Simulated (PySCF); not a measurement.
Someone meant to run PySCF with WB97X/6-31G on C₂H₇ClSi, singlet, at a GFN2-xTB geometry.

Input for PySCF:
```python
from pyscf import gto, scf, dft

mol = gto.Mole()
mol.atom = '''
    Si   -0.20058156   -0.22171187    0.46080281
    C     1.23550031   -1.46516200    0.46262889
    C    -1.67140914   -0.90079669   -0.53117133
    Cl    0.43271820    1.49896905   -0.41447616
    H    -0.60387887    0.11185755    1.82989465
    H     0.94523631   -2.40037188    0.93127316
    H     2.09276624   -1.07764331    1.00582478
    H     1.56631398   -1.69218619   -0.54775776
    H    -2.49049841   -0.18782007   -0.56107970
    H    -2.05092057   -1.81867953   -0.09303854
    H    -1.39163332   -1.11791208   -1.55900655
'''
mol.basis = '6-31g'
mol.verbose = 3
mol.build()

mf = dft.RKS(mol)
mf.xc = 'wb97x'
mf.omega = 0
mf.kernel()
```

It wrote (shortened):

```
converged SCF energy = -875.14683131728
```

Q: Why isn't this the intended calculation, and what should change?

A: mf.omega = 0 was set on a range-separated functional. The run ends without an error, but with the wrong result: -875.14683 Eh against -830.04374 Eh for the correct input (-45.10 Eh). Mend: drop the line.
```diff
 mf.xc = 'wb97x'
-mf.omega = 0
 mf.kernel()
```
